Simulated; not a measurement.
Pulling on the Pb1–H2 bond in H2OPb (SMILES [OH][PbH]) (multiplicity 1 held, fragments rigid). Energies count from the point at 1.879 Å.
Geometry at that point (charge 0, multiplicity 1):
```
atom    x (Å)    y (Å)    z (Å)
----  -------  -------  -------
Pb    -0.1201  -0.1016   0.1405
H     -1.4864   0.0214  -1.1432
O      1.2989   0.8935  -1.0580
H      0.9450   1.1577  -1.9145
```

R- and RO- levels are restricted; in cc, def2 and unpolarised 6-31G sets they are followed outwards from rest. U- levels take the lowest unrestricted solution at each point, which mixes spins at long bonds. Levels need not reach the same state.

Correlated levels freeze the cores. Filled d and f shells under p-block atoms count as core.

Run with Gaussian orbitals.  In def2 rows elements past Kr take small-core potentials, without spin–orbit coupling.

**Question.** One of these levels gives 294.5 kJ/mol for the energy at R = 6.012 Å. Which one is it?
(A) R-CCSD/def2-SVP
(B) R-SCS-MP2/def2-SVP
(C) U-MP2/def2-SVP

**Answer.** B, R-SCS-MP2/def2-SVP. The others give 221.4 (U-MP2/def2-SVP), 264.0 (R-CCSD/def2-SVP). At this length R-CCSD, like R-SCS-MP2, ends too high, above unrestricted coupled cluster: that is a failure of these methods on a closed-shell reference, not the bond's true energy.

Doubts at one or more of the structures used: a spin-contaminated determinant (U-MP2/def2-SVP); a restricted determinant that unrestricted orbitals would lower (R-SCS-MP2/def2-SVP, R-CCSD/def2-SVP); other coupled-cluster roots lie near (R-CCSD/def2-SVP); T1 above 0.05 (R-CCSD/def2-SVP).
